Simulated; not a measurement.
Values are calculated unless marked as measured or tabulated.
All-electron atom: Th4+ in [Rn].

Code: a radial shooting solver on a logarithmic mesh with Libxc functionals. Model: Dirac Kohn-Sham, BLYP, spin-unpolarised, spherical densities, point nucleus.

Energy parts (eV):
part                       energy
total                  -722065.35
kinetic                 875934.69
electron-nucleus      -1852754.97
Hartree                 267268.33
exchange-correlation    -12513.39

Orbitals (lengths in bohr, moments of r in powers of bohr; r(max) is where P^2 peaks):
| orbital | occ. | eigenvalue (eV) | r(max) | <r> | <1/r> | small-component weight |
|---|---|---|---|---|---|---|
| 1s1/2 | 2 | -109859.4 | 0.008434 | 0.01408 | 118.3 | 1.21e-01 |
| 2s1/2 | 2 | -20375.72 | 0.05016 | 0.05841 | 29.76 | 2.84e-02 |
| 2p1/2 | 2 | -19630.80 | 0.03601 | 0.04745 | 29.65 | 2.85e-02 |
| 2p3/2 | 4 | -16195.05 | 0.04469 | 0.05741 | 22.22 | 2.43e-02 |
| 3s1/2 | 2 | -5130.057 | 0.1414 | 0.1520 | 10.84 | 9.73e-03 |
| 3p1/2 | 2 | -4792.706 | 0.1311 | 0.1430 | 10.74 | 9.67e-03 |
| 3p3/2 | 4 | -4005.757 | 0.1484 | 0.1610 | 8.775 | 8.44e-03 |
| 3d3/2 | 4 | -3468.931 | 0.1144 | 0.1390 | 8.679 | 8.33e-03 |
| 3d5/2 | 6 | -3307.544 | 0.1190 | 0.1443 | 8.275 | 8.02e-03 |
| 4s1/2 | 2 | -1314.011 | 0.3153 | 0.3314 | 4.640 | 3.49e-03 |
| 4p1/2 | 2 | -1163.296 | 0.3116 | 0.3303 | 4.526 | 3.39e-03 |
| 4p3/2 | 4 | -960.4437 | 0.3455 | 0.3664 | 3.850 | 2.92e-03 |
| 4d3/2 | 4 | -719.6211 | 0.3337 | 0.3643 | 3.668 | 2.71e-03 |
| 4d5/2 | 6 | -682.1293 | 0.3436 | 0.3753 | 3.526 | 2.59e-03 |
| 4f5/2 | 6 | -366.2255 | 0.2941 | 0.3676 | 3.248 | 2.25e-03 |
| 4f7/2 | 8 | -356.6675 | 0.2984 | 0.3731 | 3.195 | 2.20e-03 |
| 5s1/2 | 2 | -314.9211 | 0.6605 | 0.6976 | 2.039 | 1.09e-03 |
| 5p1/2 | 2 | -257.5786 | 0.6817 | 0.7283 | 1.926 | 1.00e-03 |
| 5p3/2 | 4 | -210.9981 | 0.7535 | 0.8074 | 1.679 | 8.43e-04 |
| 5d3/2 | 4 | -127.2828 | 0.8213 | 0.9126 | 1.454 | 6.58e-04 |
| 5d5/2 | 6 | -120.4246 | 0.8452 | 0.9408 | 1.403 | 6.23e-04 |
| 6s1/2 | 2 | -77.8695 | 1.408 | 1.519 | 0.8752 | 2.75e-04 |
| 6p1/2 | 2 | -60.9625 | 1.534 | 1.679 | 0.7833 | 2.26e-04 |
| 6p3/2 | 4 | -52.5341 | 1.708 | 1.870 | 0.6904 | 1.84e-04 |

The highest occupied level is 6p3/2 at -52.534 eV. Summed over all electrons, <r^2> = 47.49 bohr^2, which gives a Langevin (diamagnetic) susceptibility term of -37.6 x 10^-6 cm^3/mol. For comparison, the ionisation energy in NIST's Atomic Spectra Database is 58 eV (theoretical). In exact Kohn-Sham theory the highest level is minus the ionisation energy, but local and semilocal functionals leave it too shallow, through self-interaction and a potential that decays too fast; potentials with the right tail come closer. The density falls to 0.001 e/bohr^3 at r = 3.52 bohr.

Timing: the calculation behind this needed 0.18 s of wall time on one thread (processor not recorded).
